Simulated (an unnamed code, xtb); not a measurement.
**Relative energy of two isomers of C2H8GeOSi**

Structure a is `C=C[Si@@H](O)[GeH3]`, a singlet and structure b is `C=[CH][GeH2][SiH2]O`, a singlet. Both are isolated molecules in the gas phase, relaxed with B3LYP-D3(BJ)/def2-SVP, each in the lowest conformer that the search found.

**Question.** Estimate which is lower in electronic energy at CCSD(T)/def2-SVP + ΔMP2/def2-TZVPP, and by roughly how much.

**Answer.** The CCSD(T)/def2-SVP + ΔMP2/def2-TZVPP calculation puts structure a lower, by 5.1 kcal/mol.

How the difference moves with the method:

```
                             level               geometry  E(b) − E(a) (kcal/mol)  departure from the last row (kcal/mol)  job, with rough time for the two
                          GFN2-xTB               GFN2-xTB                      −1.6                                    −6.7                      optimisation
                         HF/STO-3G               GFN2-xTB                      +5.7                                    +0.5              single point, 0.62 s
                r2SCAN-D4/def2-SVP               GFN2-xTB                      +6.3                                    +1.2               single point, 6.9 s
             B3LYP-D3(BJ)/def2-SVP  B3LYP-D3(BJ)/def2-SVP                      +6.0                                    +0.9             optimisation, 1.8 min
                       HF/def2-SVP  B3LYP-D3(BJ)/def2-SVP                      +5.4                                    +0.3           part of the CCSD(T) run
                      MP2/def2-SVP  B3LYP-D3(BJ)/def2-SVP                      +5.5                                    +0.4           part of the CCSD(T) run
                  CCSD(T)/def2-SVP  B3LYP-D3(BJ)/def2-SVP                      +5.5                                    +0.4                      single point
CCSD(T)/def2-SVP + ΔMP2/def2-TZVPP  B3LYP-D3(BJ)/def2-SVP                      +5.1                                                        single point, 81 s
```

As drawn, b has 1 C–Ge, 1 Si–H in place of 1 C–Si, 1 Ge–H.

GFN2-xTB puts the two in the other order. The largest departure from CCSD(T)/def2-SVP + ΔMP2/def2-TZVPP is that of GFN2-xTB, 6.7 kcal/mol. The last row adds to CCSD(T) the change of the MP2 difference between the two basis sets, here −0.4 kcal/mol.

With thermal terms from frequencies at re-optimised GFN2-xTB minima (ideal gas, soft modes damped towards free rotors, one conformer each, 298.15 K, 1 atm): the zero-point term adds −0.1 kcal/mol; ΔH is +5.0 and ΔG +5.1 kcal/mol.

The correlated steps freeze 17 core orbitals; the filled d shell of Ge is correlated, in a basis made for valence electrons. Mirror images aren't counted in ΔG. Programs: unnamed code, xtb 6.7.1; the last row on 2 threads of Arm Neoverse V1 on a shared host.
